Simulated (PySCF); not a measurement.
Computed NMR parameters against published values

Molfile (atoms numbered from 1):
```
C5H4O3
     RDKit          3D

 12 12  0  0  0  0  0  0  0  0999 V2000
    2.3000    1.2293   -0.4260 O   0  0  0  0  0  0  0  0  0  0  0  0
    1.7416    0.2136   -0.0907 C   0  0  0  0  0  0  0  0  0  0  0  0
    2.4013   -0.8980    0.2623 O   0  0  0  0  0  0  0  0  0  0  0  0
    0.2916    0.0590   -0.0247 C   0  0  0  0  0  0  0  0  0  0  0  0
   -0.6944    0.9757   -0.3096 C   0  0  0  0  0  0  0  0  0  0  0  0
   -1.9152    0.3145   -0.0823 C   0  0  0  0  0  0  0  0  0  0  0  0
   -1.5845   -0.9486    0.3217 C   0  0  0  0  0  0  0  0  0  0  0  0
   -0.2636   -1.1107    0.3594 O   0  0  0  0  0  0  0  0  0  0  0  0
    3.3570   -0.7461    0.2021 H   0  0  0  0  0  0  0  0  0  0  0  0
   -0.5394    1.9826   -0.6371 H   0  0  0  0  0  0  0  0  0  0  0  0
   -2.9004    0.7157   -0.2003 H   0  0  0  0  0  0  0  0  0  0  0  0
   -2.1927   -1.7875    0.5990 H   0  0  0  0  0  0  0  0  0  0  0  0
  1  2  2  0
  2  3  1  0
  2  4  1  0
  4  5  2  0
  5  6  1  0
  6  7  2  0
  7  8  1  0
  8  4  1  0
  3  9  1  0
  5 10  1  0
  6 11  1  0
  7 12  1  0
M  END
```

Published estimates (parent shift plus substituent increments) and measurements: δ $^{1}$H H12 7.66; H10 7.35; H11 6.57 ppm (estimated from measurements, as parent shift plus tabulated substituent increment; solution, not stated per compound (mostly CDCl3 or CCl4); Pretsch, Buehlmann, Badertscher, Structure Determination of Organic Compounds, 4th ed. (2009)).

One computed conformer, in vacuum, relativity neglected. Coordinates at the GFN2-xTB level; shielding tensors at PBE0/pcSseg-1 (GIAO); PySCF 2.14.0 with density-fitted response routines.

Question: How close does the calculation come?

Answer: 
Reference values: estimated from measurements, as parent shift plus tabulated substituent increment (solution, not stated per compound (mostly CDCl3 or CCl4); Pretsch, Buehlmann, Badertscher, Structure Determination of Organic Compounds, 4th ed. (2009)).
| atoms | quantity | reference | computed | computed, scaled |
| --- | --- | --- | --- | --- |
| H12 | δ $^{1}$H | 7.66 | 7.63 | 7.30 |
| H10 | δ $^{1}$H | 7.35 | 7.79 | 7.45 |
| H11 | δ $^{1}$H | 6.57 | 6.84 | 6.56 |

Computed shifts are σ(ref) − σ with the named reference compound (TMS for H and C) calculated as an isolated molecule at the same level. The measured values may be among those fitted. Shieldings were converted by linear fits to measured shifts (mostly CDCl3, TMS scale, for H and C): $^{1}$H (scatter 0.16 ppm rms, 0.17 ppm with the 2 outliers that the fit left out). Occasional misses reach two or three times the rms, and more in compound classes unlike the fitted ones. Hydrogens on heteroatoms aren't scaled, only referred to computed TMS.

Question: How far are the unscaled $^{1}$H shifts from the references?

Answer: Mean signed difference +0.23 ppm, mean absolute 0.25 ppm over 3 comparisons; the largest is +0.44 ppm at H10 (hydrogen on an aromatic CH).

Timing: the PBE0/pcSseg-1 NMR shielding run behind this (12 atoms in its input) took 12 s of wall time on one thread (processor not recorded).
